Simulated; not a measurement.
Series: Si29H36 with surface Si-H replaced by Si-OCH3. Gas-phase values, no solvent. Each species was relaxed from one start; no search for lower structures was made at this level. All members: neutral, multiplicity 1. Level: PBE-D3(BJ)/def2-SVP.  The removal energy is E(N − 1 electrons) − E(N electrons) at the parent's geometry; ε(HOMO) is measured against the vacuum level.

```json
[
 {"species": "Si29H24(OCH3)12 nanodot, groups spread as far apart as possible", "−ε(HOMO) (eV)": "5.49", "vertical ionisation energy (Delta-SCF) (eV)": "6.73"},
 {"species": "Si29H27(OCH3)9 nanodot, groups spread as far apart as possible", "−ε(HOMO) (eV)": "5.60", "vertical ionisation energy (Delta-SCF) (eV)": "6.87"},
 {"species": "Si29H30(OCH3)6 nanodot, groups spread as far apart as possible", "−ε(HOMO) (eV)": "5.66", "vertical ionisation energy (Delta-SCF) (eV)": "6.96"},
 {"species": "Si29H32(OCH3)4 nanodot, groups spread as far apart as possible", "−ε(HOMO) (eV)": "5.73", "vertical ionisation energy (Delta-SCF) (eV)": "7.07"},
 {"species": "Si29H34(OCH3)2 nanodot, groups spread as far apart as possible", "−ε(HOMO) (eV)": "5.80", "vertical ionisation energy (Delta-SCF) (eV)": "7.20"},
 {"species": "Si29H35(OCH3)1 nanodot, groups spread as far apart as possible", "−ε(HOMO) (eV)": "5.91", "vertical ionisation energy (Delta-SCF) (eV)": "withheld"},
 {"species": "Si29H36 nanodot", "−ε(HOMO) (eV)": "6.21", "vertical ionisation energy (Delta-SCF) (eV)": "7.55"}
]
```

Q: Fit vertical ionisation energy (Delta-SCF) = a + b·x to the 6 complete rows by least squares, with x = −ε(HOMO) in eV. Give a, b and the rms residual, and predict the withheld value.

A: Means of the 6 rows: x̄ = 5.7483, ȳ = 7.0633 eV. Σ(x − x̄)² = 0.31268 and Σ(x − x̄)(y − ȳ) = 0.35553, so b = 1.137 and a = ȳ − b·x̄ = 0.527 eV. The rms residual is 0.042 eV. At x = 5.91 the line gives 7.25 eV. The run for Si29H35(OCH3)1 nanodot, groups spread as far apart as possible gave 7.37 eV, so the line is off by 0.12 eV, more than twice the rms residual.

Codes: unnamed code.
